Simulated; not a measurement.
`C[O][Ga]([OH])[F]` → `[OH][GaH][F]` + `C=O`  (β-hydride elimination)

Program: an electronic-structure code. Geometries: PBE0-D4/def2-TZVP. ΔE: electronic, gas phase. CCSD(T)/CBS is the MP2 limit (def2-TZVPP, def2-QZVPP) plus CCSD(T) − MP2 in def2-TZVPP, frozen cores. This one scheme is used for every species. DFT in def2-TZVPP. For Ga outer-core shells are correlated without core-valence functions, which leaves a few kJ/mol of doubt a bond. Scalar relativity is left out up to krypton. Each species was taken in one conformer, which may not be the lowest.

Is it downhill or uphill in electronic energy at CCSD(T)/CBS, and by how much? (Best estimate.)

The calculation gave: Uphill: ΔE = +150.8 kJ/mol.

What do these levels give: BLYP-D4, ωB97X-V, PBE-QIDH, BLYP, HF/CBS(def2), MP2/CBS(def2)? (An estimate is asked.)

Computed: BLYP-D4 126.8, ωB97X-V 151.1, PBE-QIDH 162.3, BLYP 113.1, HF/CBS(def2) 128.8, MP2/CBS(def2) 160.5 kJ/mol.

Largest T1 diagnostic among the species: 0.015.

From PBE to PBE0 (25 % exact exchange), in def2-TZVPP and without D4, ΔE moves by +13.2 kJ/mol. In def2-TZVPP, CCSD(T) changes the Hartree–Fock value by +19.9 kJ/mol (the triples alone add +0.1 kJ/mol) and MP2 changes it by +29.6 kJ/mol.

Wall times of runs on species here (4 to 9 atoms): BLYP-D4/def2-TZVPP single point (3 runs), 0.35 to 1.2 s each; PBE0-D4/def2-TZVP vibrational analysis (3 runs), 4 to 90 s each. They ran on 2 to 4 threads of Intel Xeon Platinum 8488C (where recorded). Some hosts were shared with other jobs. The program was a development build.
